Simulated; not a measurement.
Reactions of `CCC(C)O`.

Computed with an electronic-structure code on PBE0-D4/def2-TZVP structures; ΔE is electronic, products minus reactants. CBS: MP2 limit from def2 TZ/QZ plus the TZ coupled-cluster correction, frozen cores. This one scheme is used for every species. Triplets are unrestricted, without spin–orbit coupling. For Ge, Se outer-core shells are correlated without core-valence functions, which leaves a few kJ/mol of doubt a bond. Scalar relativity is left out up to krypton. One conformer a species, not always the lowest.

```csv
reaction,CCSD/CBS(def2) (kJ/mol),HF/CBS(def2) (kJ/mol)
`CCC(C)O` + CH₃NH₂ → `CNC(C)O` + `CC`,4,-1
`CCC(C)O` + `FBF` → `CCB(F)F` + `CCO`,-29,-36
`CCC(C)O` + `[SH][GeH2][Cl]` → `C[S][GeH2][Cl]` + `CCCO`,25,24
`CCC(C)O` + H₂ → `CCCO` + CH₄,-55,-76
`CCC(C)O` + `C=C` → `C=CC(C)CC` + H₂O,-47,-28
`CCC(C)O` → `CCCOC`,55,39
`CCC(C)O` → `[CH2]` (triplet) + `CCCO`,440,299
`CCC(C)O` → `CC(C)(C)O`,-15,-10
`CCC(C)O` + H₂Se → `CC(O)[SeH]` + `CC`,20,23
`CCC(C)O` + H₂S → `CCC(C)S` + H₂O,-28,-8
```

(1) Give the CCSD(T)/CBS values in the same order. (Estimate.)

Largest T1 diagnostic: 0.013, for `FBF`.

Answers

(1) The program gave: 4, -27, 25, -51, -49, 56, 452, -16, 19, -31 kJ/mol.

Wall-clock times of runs on species here: PBE0-D4/def2-TZVP vibrational analysis (18 runs), 0.15 s to 4.3 min each. They ran on 2 to 4 threads of various AMD EPYC, Arm Neoverse and Intel Xeon processors (where recorded). Some shared hosts; development build.
